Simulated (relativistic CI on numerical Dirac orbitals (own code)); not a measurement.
## Slater and spin-orbit integrals, Am⁵⁺

Computed by Dirac-Coulomb-Breit CI, separate exchange-only KLI orbitals for each configuration, model QED, valence Slater integrals scaled by 0.85, P86 correlation energy added to each configuration (own radial code, finite nucleus).

Slater integrals F^k, G^k are unscaled and averaged over j, outside the closed core [Rn]; ζ comes from projecting the Hamiltonian with its Breit term on Σ l·s of the shell.

- 5f4: F^2(5f,5f) = 87518, F^4(5f,5f) = 57549, F^6(5f,5f) = 42380, ζ(5f) = 2963.8 cm⁻¹; <r>(5f) = 1.148, <r^2>(5f) = 1.552 (bohr units).
- 5f2 6d2: F^2(5f,5f) = 92331, F^4(5f,5f) = 61072, F^6(5f,5f) = 45118, ζ(5f) = 3353.6, F^2(6d,6d) = 53598, F^4(6d,6d) = 36692, F^2(5f,6d) = 42653, F^4(5f,6d) = 23352, G^1(5f,6d) = 20029, G^3(5f,6d) = 16903, G^5(5f,6d) = 13359, ζ(6d) = 4310.9 cm⁻¹; <r>(5f) = 1.096, <r^2>(5f) = 1.402, <r>(6d) = 2.015, <r^2>(6d) = 4.543 (bohr units).
- 5f3 6d: F^2(5f,5f) = 89960, F^4(5f,5f) = 59334, F^6(5f,5f) = 43766, ζ(5f) = 3159.6, F^2(5f,6d) = 41834, F^4(5f,6d) = 22963, G^1(5f,6d) = 20479, G^3(5f,6d) = 17012, G^5(5f,6d) = 13359, ζ(6d) = 3942 cm⁻¹; <r>(5f) = 1.121, <r^2>(5f) = 1.474, <r>(6d) = 2.057, <r^2>(6d) = 4.732 (bohr units).

Question: Give the Racah parameters of the d shell in 5f2 6d2.

Answer: B = F²/49 − 5F⁴/441 = 678 cm⁻¹ and C = 35F⁴/441 = 2912 cm⁻¹.

In this model ζ of a weakly bound d, f or g electron outside closed shells comes out too small, for d by up to a factor of two or three and at times with the wrong sign; that of an outer p electron is too small as well.

Averages of the first 10 configurations, taken without configuration mixing, which lowers the lowest level and can move excited configurations by several eV; other configurations of the list can lie among them:

```csv
Configuration,Parity,States,Average energy above the lowest level (eV)
5f4,even,1001,5.7
5f2 6d2,even,4095,39.7
5f3 6d,odd,3640,21.1
5f3 7s,odd,728,27.0
5f3 5g,odd,6552,54.3
5f3 7p,even,2184,35.9
5f3 7d,odd,3640,46.2
5f3 6f,even,5096,45.6
5f2 7s2,even,91,53.9
5f2 7p2,even,1365,72.6
```

Timing: the calculation behind this took 3.8 s of wall time on one thread (processor not recorded).
